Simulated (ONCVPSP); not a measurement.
## Pt: ONCV pseudisation with PBEsol, scalar-relativistic reference atom.

```
Element                 : Pt (Z = 78)
Generator               : ONCVPSP 4.0.1
Type                    : optimised norm-conserving Vanderbilt (ONCV)
Functional              : PBEsol
Relativity              : scalar-relativistic
Frozen core             : [Xe]
Valence charge          : 24
Reference configuration : 4f14 5d9 6s1
Partial waves           : 6s: rc 1.85 bohr, ncon 4, nbas 8, qcut 3 1/bohr, 2 projectors, debl 2.7 Ha; p scattering state at 0.28 Ha: rc 1.80 bohr, ncon 4, nbas 9, qcut 4.7 1/bohr, 2 projectors, debl 2 Ha; 5d: rc 1.45 bohr, ncon 3, nbas 6, qcut 7.1 1/bohr, 1 projector; 4f: rc 0.95 bohr, ncon 4, nbas 8, qcut 16.3 1/bohr, 1 projector
Local potential         : polynomial inside 0.85 bohr (lpopt 3, dvloc0 2 Ha)
Core correction         : Teter function fitted to the true core (icmod 2), fcfact 0.25
```

All-electron outer shells of the reference configuration (PBEsol, scalar-relativistic, ld1.x):

```json
{"shell": "4f", "level (eV)": "-70.14", "outermost node (bohr)": "–", "outermost maximum (bohr)": "0.38"}
{"shell": "5p", "level (eV)": "-56.04", "outermost node (bohr)": "0.53", "outermost maximum (bohr)": "0.98"}
{"shell": "5d", "level (eV)": "-6.17", "outermost node (bohr)": "0.57", "outermost maximum (bohr)": "1.26"}
{"shell": "6s", "level (eV)": "-5.70", "outermost node (bohr)": "1.14", "outermost maximum (bohr)": "2.38"}
```

(1) Is a potential produced?

## Answers

(1) No. ONCVPSP 4.0.1 stopped with "optimize: ERROR ps0norm > uunorm, code will stop": the continuity conditions at rc already need more norm inside rc than the all-electron wave has, so norm conservation cannot be met. It happened in the s channel.

Run time: the ONCVPSP run behind this lasted 0.32 s of wall time on one thread (processor not recorded).
